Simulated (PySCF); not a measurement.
# Static response to an electric field

C4H5Cl3F2.
Atom-mapped SMILES: `[F:1][CH:2]([F:3])[CH2:4][CH2:5][C:6]([Cl:7])([Cl:8])[Cl:9]` (hydrogens: H10 on C2; H11, H12 on C4; H13, H14 on C5)

Cartesian coordinates in Å at the GFN2-xTB level; atoms count from 1:
```
atom  x, y, z in Å
F1    -2.1949    1.1815    0.5181
C2    -1.9472    0.1163   -0.2817
F3    -1.9333    0.5941   -1.5494
C4    -0.6166   -0.5320    0.0708
C5     0.5229    0.4798   -0.0705
C6     1.8760   -0.1148    0.2689
Cl7    3.1453    1.1200    0.0801
Cl8    2.2645   -1.4770   -0.8077
Cl9    1.9165   -0.6981    1.9491
H10   -2.8011   -0.5731   -0.1939
H11   -0.6748   -0.8967    1.0966
H12   -0.4592   -1.3769   -0.5999
H13    0.3435    1.3270    0.5954
H14    0.5577    0.8494   -1.0980
```

Level: PBE0/def2-SVPD (PySCF), static field, nuclei fixed, core orbitals frozen in the response. The polarisability tensor in these axes (au):

```
x   98.06  2.97  0.33
y    2.97 88.02  0.62
z    0.33  0.62 88.76
```

Problem. Give the principal values, the mean and the anisotropy Δα = √{½[(α1 − α2)² + (α2 − α3)² + (α1 − α3)²]}.

Solution. Principal values 87.06, 88.89 and 98.90 au; mean 91.62 au = 13.58 Å³ = 15.11 × 10⁻⁴⁰ C²·m²/J; Δα = 11.04 au (12 % of the mean).

Problem. What is the dipole moment, and where does it point?

Solution. (-1.10, -1.26, 0.22) D, 1.69 D in size, pointing from the negative to the positive side. Measured along this direction, the outermost atoms are Cl7 at the negative end and H10 at the positive end.

Problem. What would n − 1 = 2πNα be for an ideal gas of these molecules at 298.15 K and 1 atm, electronic part alone?

Solution. N = p/kT = 2.4615 × 10¹⁹ cm⁻³, so n − 1 = 2π × N × 13.58 × 10⁻²⁴ cm³ = 2100 × 10⁻⁶ at long wavelengths, for an ideal gas.

Problem. Find the Langevin capture rate constant for NH4+ (18.034 u) meeting this molecule (195.942 u), k = 2.342 × 10⁻⁹ cm³/s × √(α in Å³ / reduced mass in u).

Solution. The reduced mass is 16.51 u, so k = 2.12 × 10⁻⁹ cm³/s. The formula leaves out the permanent dipole, which adds to the capture rate.

Problem. In TDDFT the mean static polarisability is Σ f/ω² over all singlet excitations (ω in hartree). How much of it do the 6 lowest give? Their energies (eV) and oscillator strengths: 6.36, 0.0000; 6.75, 0.0122; 6.81, 0.0160; 7.07, 0.0043; 7.23, 0.0076; 7.30, 0.0125.

Solution. They add up to 0.80 au, 0.9 % of the 91.62 au; the largest single term is 0.26 au, from the state at 6.81 eV. Terms in order: 0.00, 0.20, 0.26, 0.06, 0.11, 0.17 au. Higher excitations give the rest. The strengths listed sum to 0.053.

Problem. What depolarisation ratio follows for Rayleigh scattering of linearly polarised light, taking the static tensor?

Solution. ρ = 3Δα²/(45ᾱ² + 4Δα²) = 365.7/(377700 + 487.6) = 0.000967.

Problem. What are the principal values of the traceless quadrupole moment, Θ = ½Σq(3rr − r²1), about the centre of nuclear charge?

Solution. -9.91, 0.10, 9.82 D·Å. The values depend on the origin, since the dipole doesn't vanish. The electronic extent ⟨r²⟩ about the same centre is 2217 bohr², a root-mean-square distance of 2.52 Å for the 98 electrons.

Geometry: GFN2-xTB, one conformer, isolated molecule.

The run behind these numbers computed excited states as well. Rough CPU time on one thread of a shared machine: about 2.1 min.

Run time: the TDDFT PBE0/def2-SVPD run behind this (14 atoms in its input) took 2.2 min of wall time on one thread (processor not recorded).
